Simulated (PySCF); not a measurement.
CsF (SMILES [F][Cs]), singlet, geometry from GFN2-xTB (such geometries of metal compounds can be far from the true shape) (core potentials on Cs).

Input for PySCF:
```python
from pyscf import gto, scf, dft

mol = gto.Mole()
mol.atom = '''
    Cs   -0.000000   -0.000000   -0.324136
    F     0.000000    0.000000    1.980834
'''
mol.basis = 'def2-svpd'
mol.ecp = {'Cs': 'def2-svpd'}
mol.charge = 0
mol.spin = 0
mol.verbose = 4
mol.build()

mf = dft.RKS(mol)
mf.xc = 'b3lyp5'
mf.kernel()
```

Task: What Mulliken (on the basis functions themselves) charges in atom order does B3LYP5/def2-SVPD (PySCF) give?

Result: Cs1 0.84, F2 -0.84

Task: Predict the dipole moment from B3LYP5/def2-SVPD.

Result: 7.71 D

Task: Estimate the nuclear repulsion energy that B3LYP5/def2-SVPD returns for this input.

Result: 18.5961 Eh

Task: Estimate the total energy that B3LYP5/def2-SVPD returns for this input.

Result: -119.9185 Eh

Task: Predict the HOMO-LUMO gap from B3LYP5/def2-SVPD.

Result: 5.11 eV
